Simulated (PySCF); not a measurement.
Bonds: Mo1-C2, Mo1-C4, Mo1-C5, Mo1-C6, Mo1-C7, Mo1-C15, Mo1-C17, Mo1-C18, Mo1-C19, Mo1-C20, Mo1-F28, Mo1-F29, C2-C3, C2-C4, C2-C7, C4-C5, C5-C6, C6-C7, C15-C16, C15-C17, C15-C20, C17-C18, C18-C19, C19-C20. C3 carries H8, H9, H10; C4 carries H11; C5 carries H12; C6 carries H13; C7 carries H14; C16 carries H21, H22, H23; C17 carries H24; C18 carries H25; C19 carries H26; C20 carries H27.

Geometry: PBE0-D3(BJ)/def2-SVP; GIAO shifts from PySCF 2.14.0 with density-fitted response routines, gas phase, scalar relativity only through the core potential, averaged over equivalent atoms.

At B3LYP/pcSseg-1 (def2-TZVP on Mo) (348 basis functions):
| atoms | δ (ppm) |
| --- | --- |
| C2/C15 | 142.4 |
| C4/C7/C17/C20 | 107.0 |
| C5/C6/C18/C19 | 89.5 |
| C3/C16 | 16.1 |
| H11/H14/H24/H27 | 4.45 |
| H12/H13/H25/H26 | 4.43 |
| H8/H9/H10/H21/H22/H23 | 2.11 |
| F28/F29 | -353.7 |

Shifts are taken against calculated references (same method and geometry level): 13C (179.24 ppm), 1H (31.38 ppm) vs TMS; 19F (171.94 ppm) vs CFCl3.

What do these become at PBE0/pcSseg-1 (def2-TZVP on Mo)?

Results:


```csv
atoms,δ at PBE0/pcSseg-1 (def2-TZVP on Mo),change
C2/C15,141.0,-1.4
C4/C7/C17/C20,106.0,-1.0
C5/C6/C18/C19,88.2,-1.3
C3/C16,16.0,-0.1
H11/H14/H24/H27,4.53,+0.08
H12/H13/H25/H26,4.48,+0.05
H8/H9/H10/H21/H22/H23,2.12,+0.01
F28/F29,-369.3,-15.6
```

δ = σ(ref) − σ, references computed at the same level: 13C (σ = 184.41 ppm) and 1H (σ = 31.27 ppm) against TMS; 19F (σ = 177.25 ppm) vs CFCl3.

The largest change is at F28/F29 (fluorine bonded to Mo). Cost: 348 basis functions. The order of the carbon signals is the same at both levels.

Mo is described by an effective core potential, so it has no shielding of its own here; spin–orbit effects on the atoms bonded to it, which can be large, are absent, and the values of these neighbours are rough. The averaged C atoms aren't alike in the static structure (σ from 46 to 98 ppm); the average presumes fast exchange among these sites. Unscaled 19F shifts against computed CFCl3 carry errors that often reach 10 to 50 ppm.

Wall-clock times with 29 atoms in the input: B3LYP/pcSseg-1 Mo:def2-TZVP NMR shielding, 80 s; PBE0/pcSseg-1 Mo:def2-TZVP NMR shielding, 1.7 min. They ran on 2 threads of Intel Xeon 6975P-C. The times give a sense of scale, and aren't a controlled comparison. The hosts were shared with other jobs.
